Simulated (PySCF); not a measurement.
The aim was a calculation of CH4, charge +1, doublet, geometry from GFN2-xTB (a state made from the parent by changing its charge; the spin is typed, not shown lowest) with DF-MP2/def2-SVP (PySCF).

The PySCF input:
```python
from pyscf import gto, scf, mp

mol = gto.M(
    atom='''
C    -0.00000000    0.00000000   -0.00000000
H    -0.87365336   -0.16709520   -0.66617404
H     0.17676539    1.08184332   -0.18261405
H    -0.34635576   -0.53666404    0.90939994
H     1.04324373   -0.37808407   -0.06061185
''',
    basis='def2-svp',
    charge=1,
    spin=1,
    verbose=4,
)

mf = scf.UHF(mol)
mf = mf.density_fit(auxbasis='def2-universal-jkfit')
mf.kernel()

pt = mf.MP2(frozen=1)
pt.kernel()
print('E(MP2) = %.10f' % pt.e_tot)
```

The log (banner, timings and long lists left out):

```
PySCF version 2.14.0

[INPUT] verbose = 4
[INPUT] num. atoms = 5
[INPUT] num. electrons = 9
[INPUT] charge = 1
[INPUT] spin (= nelec alpha-beta = 2S) = 1
[INPUT] symmetry False subgroup None
[INPUT] Mole.unit = angstrom
[INPUT] Symbol           X                Y                Z      unit          X                Y                Z       unit  Magmom
[INPUT]  1 C      0.000000000000   0.000000000000   0.000000000000 AA    0.000000000000   0.000000000000   0.000000000000 Bohr   0.0
[INPUT]  2 H     -0.873653360000  -0.167095200000  -0.666174040000 AA   -1.650965578206  -0.315764164729  -1.258886486895 Bohr   0.0
[INPUT]  3 H      0.176765390000   1.081843320000  -0.182614050000 AA    0.334038175402   2.044387584490  -0.345090540998 Bohr   0.0
[INPUT]  4 H     -0.346355760000  -0.536664040000   0.909399940000 AA   -0.654517528066  -1.014148056503   1.718516824296 Bohr   0.0
[INPUT]  5 H      1.043243730000  -0.378084070000  -0.060611850000 AA    1.971444930870  -0.714475344361  -0.114539796403 Bohr   0.0

nuclear repulsion = 13.1955280482911
number of shells = 18
number of NR pGTOs = 52
number of NR cGTOs = 34
basis = def2-svp
ecp = {}

******** <class 'pyscf.df.df_jk.DFUHF'> ********
method = DFUHF
initial guess = minao
damping factor = 0
level_shift factor = 0
DIIS = <class 'pyscf.scf.diis.CDIIS'>
diis_start_cycle = 1
diis_space = 8
diis_damp = 0
SCF conv_tol = 1e-09
SCF conv_tol_grad = None
SCF max_cycles = 50
direct_scf = False
number electrons alpha = 5  beta = 4
Set gradient conv threshold to 3.16228e-05
******** <class 'pyscf.df.df.DF'> ********
auxbasis = def2-universal-jkfit
init E= -39.9273221291777

cycle= 1 E= -39.6624598052254  delta_E= 0.265  |g|= 0.284  |ddm|= 1.19
cycle= 2 E= -39.7189657145174  delta_E= -0.0565  |g|= 0.0986  |ddm|= 0.335
cycle= 3 E= -39.7235894554806  delta_E= -0.00462  |g|= 0.0188  |ddm|= 0.111
cycle= 4 E= -39.7239277033331  delta_E= -0.000338  |g|= 0.00429  |ddm|= 0.0348
cycle= 5 E= -39.7239503513738  delta_E= -2.26e-05  |g|= 0.00132  |ddm|= 0.00742
cycle= 6 E= -39.7239533605183  delta_E= -3.01e-06  |g|= 0.000503  |ddm|= 0.00298
cycle= 7 E= -39.7239539055094  delta_E= -5.45e-07  |g|= 8.35e-05  |ddm|= 0.00142
cycle= 8 E= -39.7239539177453  delta_E= -1.22e-08  |g|= 7.7e-06  |ddm|= 0.000214
cycle= 9 E= -39.7239539178094  delta_E= -6.41e-11  |g|= 8.7e-07  |ddm|= 1.38e-05
Extra cycle  E= -39.7239539178101  delta_E= -7.25e-13  |g|= 3.07e-07  |ddm|= 1.06e-06
converged SCF energy = -39.7239539178101  <S^2> = 0.75785817  2S+1 = 2.0078428

******** <class 'pyscf.mp.dfump2.DFUMP2'> ********
nocc = (np.int64(5), np.int64(4)), nmo = (34, 34)
E(DFUMP2) = -39.8611687470984  E_corr = -0.137214829288303
E(SCS-DFUMP2) = -39.8669826086433  E_corr = -0.143028690833174
E_corr(same-spin) = -0.0249566588224501
E_corr(oppo-spin) = -0.112258170465853
E(MP2) = -39.8611687471
```

Task: What went wrong, and how is it mended?

Result: frozen was passed through mf.MP2(...) on a density-fitted mean field. The run ends without an error, but with the wrong result: -39.86117 Eh against -39.85792 Eh for the correct input (-2.04 kcal/mol). Signs: MP2 correlation energy -0.1372 Eh in place of -0.1340 Eh. Mend: mp.MP2(mf, frozen=1).
```diff
-pt = mf.MP2(frozen=1)
+pt = mp.MP2(mf, frozen=1)
 pt.kernel()
```
